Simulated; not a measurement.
The numbers below are computed, except where a source is named.
Question: Code: a radial shooting solver on a logarithmic mesh with Libxc functionals. Model: scalar-relativistic Kohn-Sham, LB94 model potential, spin-polarised, spherical densities, finite nucleus; open shells are filled with parallel spins first (spin-orbit coupling, left out, can overturn this in heavy ions); Fermi nuclear charge, rms radius of each element as measured or else 0.836 A^(1/3) + 0.57 fm. Response by self-consistent Sternheimer equations with the Hartree and adiabatic LDA kernel, the relativistic mass of each level held fixed and spin-orbit coupling left out. For heavy and open-shell atoms this level of theory can miss by tens of per cent. Rank Rf+, Rf, Rf4+, Rf3+, Rf5+, Rf6+, Rf2+ (NIST ground configurations) by static dipole polarisability, largest first.

Answer: Rf 70.01, Rf+ 36.58, Rf2+ 23.86, Rf3+ 13.47, Rf4+ 4.463, Rf5+ 3.732, Rf6+ 3.196 bohr^3.

Run times: 7 timed runs behind this needed 1.9 to 2.3 s of wall time each (median 2 s), on one thread (processor not recorded).
